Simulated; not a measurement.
Reactions of CH₈SeSi₂ (`[SiH3]C[Se][SiH3]`).

Gas-phase electronic energies from the program, PBE0-D4/def2-TZVP geometries. CCSD(T)/CBS adds triple-zeta CCSD(T) − MP2 to the extrapolated MP2 energy (def2 sets, frozen cores). This one scheme is used for every species. DFT in def2-TZVPP. B3LYP here is the variant with VWN-RPA as its local correlation; programs differ in this. For As, Ga, Se outer-core shells are correlated without core-valence functions, which leaves a few kJ/mol of doubt a bond. Scalar relativity is left out up to krypton. One conformer a species, not always the lowest.

```tsv
reaction	CCSD(T)/CBS(def2) (kJ/mol)
`[SiH3]C[Se][SiH3]` + `C#[C][GaH][Cl]` → `[SiH3][Se][GaH][Cl]` + `C#CC[SiH3]`	?
`[SiH3]C[Se][SiH3]` + `FB1CC1` → `FB1CC1[SiH3]` + `C[Se][SiH3]`	-19
`[SiH3]C[Se][SiH3]` + `[SH][GaH2]` → `[SiH3]C[S][GaH2]` + `[SiH3][SeH]`	10
`[SiH3]C[Se][SiH3]` + `CN(C)N` → `CN(C)N[SiH3]` + `C[Se][SiH3]`	?
`[SiH3]C[Se][SiH3]` + `C1[SiH2][AsH]1` → `[SiH3][As]1C[SiH2]1` + `[SiH3]C[SeH]`	?
`[SiH3]C[Se][SiH3]` + CH₃OH → `CO[SiH3]` + `C[Se][SiH3]`	-89
`[SiH3]C[Se][SiH3]` + `BN[SiH3]` → `BN([SiH3])[SiH3]` + `C[Se][SiH3]`	-43
`[SiH3]C[Se][SiH3]` + `N=CS` → `N=C([SiH3])S` + `[SiH3]C[SeH]`	67
`[SiH3]C[Se][SiH3]` + `NN[SiH3]` → `NN([SiH3])[SiH3]` + `C[Se][SiH3]`	-58
`[SiH3]C[Se][SiH3]` + NH₃ → `NC[Se][SiH3]` + SiH₄	69
```

(1) Fill in the missing values. (An estimate is asked.)

Largest T1 diagnostic: 0.014, for `N=C([SiH3])S`.

Results:

(1) The program gave: `[SiH3]C[Se][SiH3]` + `C#[C][GaH][Cl]` → `[SiH3][Se][GaH][Cl]` + `C#CC[SiH3]`: -101.7 kJ/mol; `[SiH3]C[Se][SiH3]` + `CN(C)N` → `CN(C)N[SiH3]` + `C[Se][SiH3]`: -33.2 kJ/mol; `[SiH3]C[Se][SiH3]` + `C1[SiH2][AsH]1` → `[SiH3][As]1C[SiH2]1` + `[SiH3]C[SeH]`: +17.8 kJ/mol.

Wall-clock times of runs on species here (4 to 15 atoms): PBE0-D4/def2-TZVPP single point (26 runs), 0.45 to 8.1 s each on 2 to 4 threads; PBE0-D4/def2-TZVP vibrational analysis (21 runs), 7.5 s to 4 min each on 2 to 4 threads, plus one NVIDIA H100 GPU for one of the runs. They ran on various AMD EPYC, Arm Neoverse and Intel Xeon processors (where recorded). Some hosts and some GPUs were shared, so the times are rough. The program was a development build.
